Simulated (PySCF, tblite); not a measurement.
Isomers of [C7H8N2]+ (charge +1 and doublet state), one GFN2-xTB conformer each. Single-point energies are computed at B3LYP/pcH-1 (PySCF, gas phase, no added dispersion term), electronic only. GFN2-xTB treats the open shell by occupation alone, and not every SCF solution was tested for stability.

```tsv
SMILES	GFN2-xTB relative energy (kJ/mol)
C[C+]=[C][C@@H](C#N)/C=N/C	324.5
CC[C@@H](C#N)[CH+][CH]C#N	370.9
C=Nc1cccc([NH2+])c1	0.0
```

Conformers: `[CH3:1][C+:2]=[C:3][C@@H:4]([C:5]#[N:6])/[CH:7]=[N:8]/[CH3:9]` (charge +1 and doublet state) with C3–C4–C7–N8 -99°; `[CH3:1][CH2:2][C@@H:3]([C:4]#[N:5])[CH+:6][CH:7][C:8]#[N:9]` (charge +1 and doublet state) with C1–C2–C3–C4 63°, C2–C3–C6–C7 152°, C3–C6–C7–C8 2°; `[CH2:1]=[N:2][c:3]1[cH:4][cH:5][cH:6][c:7]([NH2+:8])[cH:9]1` (charge +1 and doublet state) with C1–N2–C3–C4 -99°, C6–C7–N8–H 180° and 2°.

Task: What does B3LYP/pcH-1 give for the same structures?

Result: 
```json
{"SMILES": "C=Nc1cccc([NH2+])c1", "B3LYP/pcH-1 E (Eh)": "-380.79700", "B3LYP/pcH-1 (kJ/mol)": "0.0", "GFN2-xTB (kJ/mol)": "0.0", "point group": "C1"}
{"SMILES": "CC[C@@H](C#N)[CH+][CH]C#N", "B3LYP/pcH-1 E (Eh)": "-380.65487", "B3LYP/pcH-1 (kJ/mol)": "373.2", "GFN2-xTB (kJ/mol)": "370.9", "point group": "C1"}
{"SMILES": "C[C+]=[C][C@@H](C#N)/C=N/C", "B3LYP/pcH-1 E (Eh)": "-380.65117", "B3LYP/pcH-1 (kJ/mol)": "382.9", "GFN2-xTB (kJ/mol)": "324.5", "point group": "C1"}
```

Both levels put the same isomer lowest; measured from each level's own lowest isomer, the values differ by up to 58.4 kJ/mol (C[C+]=[C][C@@H](C#N)/C=N/C: 324.5 against 382.9). As drawn, the lowest has an N–H bond, which the highest lacks. Neighbours under 21 kJ/mol apart (CC[C@@H](C#N)[CH+][CH]C#N and C[C+]=[C][C@@H](C#N)/C=N/C) can change places with a better method, another conformer or zero-point energy.

Task: What happens when harmonic zero-point energies from GFN2-xTB frequencies are added?

Result: 
| SMILES | ZPE (kJ/mol) | electronic (kJ/mol) | with ZPE (kJ/mol) |
| --- | --- | --- | --- |
| C=Nc1cccc([NH2+])c1 | 344.6 | 0.0 | 0.0 |
| CC[C@@H](C#N)[CH+][CH]C#N | 334.7 | 373.2 | 363.3 |
| C[C+]=[C][C@@H](C#N)/C=N/C | 330.5 | 382.9 | 368.8 |

The zero-point energies span 14.1 kJ/mol. The order is unchanged.

Wall-clock times with 17 atoms in the input: PySCF (3 runs), 90 s to 3.3 min each. They ran on one thread of various AMD EPYC, Arm Neoverse and Intel Xeon processors. The hosts were shared, so the times are rough.
